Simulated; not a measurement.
Problem. Rg, configuration [Rn] 5f14 6d10 7s1 (a chosen configuration; the ground configuration is not known). Calculated with a radial shooting solver on a logarithmic mesh with Libxc functionals: scalar-relativistic Kohn-Sham, PBE, spin-polarised, spherical densities, finite nucleus; open shells are filled with parallel spins first (spin-orbit coupling, left out, can overturn this in heavy ions); Fermi nuclear charge, rms radius 6.05 fm (estimated from 0.836 A^(1/3) + 0.57 fm); hard spherical wall at 3.5 bohr. Some entries of the table are withheld. Estimate them.

| orbital | occ. | eigenvalue (eV) | r(max) (bohr) |
|---|---|---|---|
| 1s up | 1 | -187469.0 | 0.005403 |
| 1s down | 1 | -187469.0 | 0.005403 |
| 2s up | 1 | -37975.81 | 0.03492 |
| 2s down | 1 | -37975.79 | 0.03492 |
| 2p up | 3 | -28721.04 | 0.03224 |
| 2p down | 3 | -28721.03 | 0.03224 |
| 3s up | 1 | -10136.70 | 0.1010 |
| 3s down | 1 | -10136.68 | 0.1010 |
| 3p up | 3 | -7664.223 | 0.1092 |
| 3p down | 3 | -7664.211 | 0.1092 |
| 3d up | 5 | -6131.993 | 0.09050 |
| 3d down | 5 | -6131.981 | 0.09050 |
| 4s up | 1 | -2865.049 | 0.2238 |
| 4s down | 1 | -2865.032 | 0.2238 |
| 4p up | 3 | -2064.750 | 0.2499 |
| 4p down | 3 | -2064.730 | 0.2499 |
| 4d up | 5 | -1481.606 | 0.2526 |
| 4d down | 5 | -1481.584 | 0.2526 |
| 4f up | 7 | -936.0120 | 0.2131 |
| 4f down | 7 | -935.9912 | 0.2131 |
| 5s up | 1 | -721.8464 | 0.4468 |
| 5s down | 1 | -721.8203 | 0.4468 |
| 5p up | 3 | -456.5809 | 0.5109 |
| 5p down | 3 | -456.5501 | 0.5109 |
| 5d up | 5 | -245.5381 | 0.5625 |
| 5d down | 5 | -245.4940 | 0.5625 |
| 6s up | 1 | -115.4149 | 0.8915 |
| 6s down | 1 | -115.3583 | 0.8916 |
| 5f up | 7 | -52.4528 | 0.6260 |
| 5f down | 7 | -52.3978 | 0.6259 |
| 6p up | 3 | -46.4799 | 1.089 |
| 6p down | 3 | -46.3440 | 1.089 |
| 7s up | 1 | 2.5529 | 2.039 |
| 6d up | 5 | 2.6442 | 1.466 |
| 6d down | 5 | 3.1525 | 1.456 |
| 7s down | 0 | 3.3912 | 2.033 |
| 7p up | 0 | 21.0038 | (1) |
| 7p down | 0 | 21.8325 | (2) |
| 6f up | 0 | 35.7176 | 2.258 |
| 6f down | 0 | 36.5575 | 2.256 |
| 7d up | 0 | 48.0302 | 2.637 |
| 7d down | 0 | 48.5797 | 2.638 |

Solution. 
(1) 7p up r(max) (bohr): 2.372
(2) 7p down r(max) (bohr): 2.372

The calculation behind this needed 0.24 s on one thread (processor not recorded).
